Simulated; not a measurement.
F2Si, charge +2, triplet, at a GFN2-xTB geometry of the parent state (a state made from the parent by changing its charge; the spin is typed, not shown lowest); the program with CAM-B3LYP/3-21G.

Here is a job for the program.
Input:
```yaml
crystal:
  periodic: [false, false, false]
  atoms:
    - {symbol: Si, position_ang: [-0.03269801, -0.01543688, 0.55306998]}
    - {symbol: F, position_ang: [1.10572363, -0.70625359, -0.38634522]}
    - {symbol: F, position_ang: [-1.05486006, 0.73026650, -0.47398585]}
basis:
  gaussian:
    orbitals: 3-21G.json
hamiltonian:
  xc: cam_b3lyp
total_charge: 2
magnetization: {spin_polarized: true, initial_magnetization: 2}
```
The basis file holds 3-21G in the JSON format of the Basis Set Exchange.

The log (banner, timings and long lists left out):

```
Functional definition: CAM-B3LYP
321 factors; integrals over basis functions are off by at most 1.9e-4 eV
136 factors; integrals over basis functions are off by at most 9.0e-7 eV
mean field evaluation 1: about -13192.9764 eV, gradient 6.9e1 eV
mean field evaluation 2: about -13169.2983 eV, gradient 1.1e2 eV
mean field evaluation 4: about -13207.1602 eV, gradient 1.1e0 eV
mean field evaluation 8: about -13207.2231 eV, gradient 1.9e-1 eV
mean field evaluation 16: about -13207.2288 eV, gradient 7.9e-4 eV
mean field evaluation 32: about -13207.2008 eV, gradient 1.2e-1 eV
mean field -13207.22884251 eV, -485.3567077809 hartree, gradient 1.4e-6 eV, S^2 2.011123; 3 other end points of the search recorded, 0 dependent functions left out
reference -13207.22891605 eV, -485.3567104835 hartree; 16, 14 occupied and 15, 17 virtual orbitals, 321 factors
Total energy: -13207.22891605 eV, -485.3567104835 hartree
```
